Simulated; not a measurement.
PBE against B3LYP (VWN5) for TiF2Cl2, multiplicity 1. Each level is taken at its own relaxed geometries (where no basis is named, def2-TZVP; DFT functionals carry a dispersion term only where D3 is named).

The structure compared is the lowest at B3LYP (VWN5) among those that both levels reach and that pass the checks made (modes over 15 cm⁻¹, clear bonding, no singlet with degenerate open orbitals and, where defined, T1 under 0.022 for singlets or 0.03 for open shells and <S²> within 0.1 of the pure value). Its geometry at B3LYP (VWN5):

```xyz
5

Ti    -0.0757     0.0000    -0.0580
Cl    -0.1722     0.0000     2.1261
Cl     2.0086     0.0000    -0.7177
F     -0.8804     1.4227    -0.6752
F     -0.8804    -1.4227    -0.6752
```
Charge 0, spin multiplicity 1.

```
quantity                                                                                          PBE  B3LYP (VWN5)  PBE − B3LYP (VWN5)
----------------------------------------------------------------------------------------------  -----  ------------  ------------------
C2v saddle (square planar, trans Cl/F, Cl/F; mode on F atoms) above the C2v minimum (kcal/mol)   53.4          55.9                -2.5
mean Cl–Ti bond (Å)                                                                             2.188         2.186              +0.002
mean F–Ti bond (Å)                                                                              1.755         1.747              +0.008
highest mode (cm⁻¹)                                                                               770           791                 -21
harmonic zero-point energy (kcal/mol)                                                            4.63          4.76               -0.13
```

Energy differences are electronic, without zero-point terms. The ab initio and DFT runs are restricted. Only some starts were tried; other isomers or loose complexes may lie lower. Modes are matched by rank, not by symmetry. 

B3LYP (VWN5) is itself an approximate functional, so these are differences between two approximations. Differences are taken before rounding.
Like structures have the same bonds, angles within 12° and torsions within 30°; open shells and d-metal species must also agree within 0.045 Å and 12 % in the top mode, and such a diatomic may not be both longer by over 0.015 Å and stiffer by over 3 % at one level, to screen out the grossest mismatches of electronic state.
Bonds are judged by distance (1.2 times the sum of covalent radii, 1.32 for bridging hydrogen, 1.5 where pieces are held stiffly; atoms across a flat four-ring of two O, N, S or halogen bridges, and doubly bridged s-block atoms, are not joined).
